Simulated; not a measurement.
A series at Sn: from `O=C=[N][Sn]([F])([F])[F]`, ligands are replaced one by one, each step taking up H₂ and setting free H–F; n counts the steps. PBE0-D4/def2-TZVP geometries. Each molecule was computed in one conformer, which needn't be the lowest.

```tsv
n	molecule	HOMO energy, ωB97M-V/def2-TZVPP (eV)
0	`O=C=[N][Sn]([F])([F])[F]`	?
1	`O=C=[N][SnH]([F])[F]`	-11.51
2	`O=C=[N][SnH2][F]`	-10.87
3	`O=C=[N][SnH3]`	-10.44
```

Question: By hand: fit a straight line y = ȳ + b (n − n̄) to the 3 given rows and predict n = 0.

Answer: n̄ = 2.000, ȳ = -10.940; Σ(n − n̄)(y − ȳ) = 1.070, Σ(n − n̄)² = 2.000, so b = 0.535 eV a step. Prediction: -10.940 + (0.535) × (-2.000) = -12.01 eV.

Question: By hand: compare with the computed value, -12.12 eV, and give the steps along the whole series.

Answer: The line misses by -0.11 eV (computed minus predicted). Steps: 0.61, 0.64, 0.43 eV.

The steps differ by up to 0.21 eV without a steady trend. The highest orbital can change its character along such a series. The miss is 6.5 % of the series' range.

Wall-clock times of runs on species here: PBE0-D4/def2-TZVP vibrational analysis (4 runs), 49 s to 2.2 min each. They ran on 2 to 4 threads of AMD EPYC 7R13 or Arm Neoverse V2 (where recorded), plus one NVIDIA H100 GPU for one of the runs. Some shared hosts and GPUs; development build.
